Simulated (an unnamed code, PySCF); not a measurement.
Gas-phase reaction 2 R1 + R2 + 2 R3 → 4 P1 + P2, each structure at its B3LYP-D3(BJ)/def2-SVP stationary point, reached from a drawn start (curvature not checked).
R1: CH4 (SMILES C), charge 0, multiplicity 1.
P1: H2 (SMILES [H][H]), charge 0, multiplicity 1.
R2, NH3 (SMILES N) (charge 0, multiplicity 1, Z-matrix in Å and degrees):
```
N
H 1 1.0226
H 1 1.0226 2 105.12
H 1 1.0226 2 105.11 3 -110.65
```
R3: SiH4 (SMILES [SiH4]), charge 0, multiplicity 1.
P2: C2H11NSi2 (SMILES C[SiH](C)N[SiH3]), charge 0, multiplicity 1.

P less R. No zero-point or thermal terms. One arrangement of each flexible species, with no search for the lowest.

Frozen-core correlation throughout.

The values were computed with the unnamed code with Gaussian orbitals; PySCF for the D3/D4 terms. No computed number here is a measurement.

Q: Give the reaction energy at the level CCSD(T)/cc-pV(T+d)Z.

A: -0.06 eV

Q: What is the computed reaction energy (MP2/cc-pV(T+d)Z)?

A: -0.31 eV

Q: What reaction energy does PBE-D4/def2-TZVPP give?

A: -0.07 eV
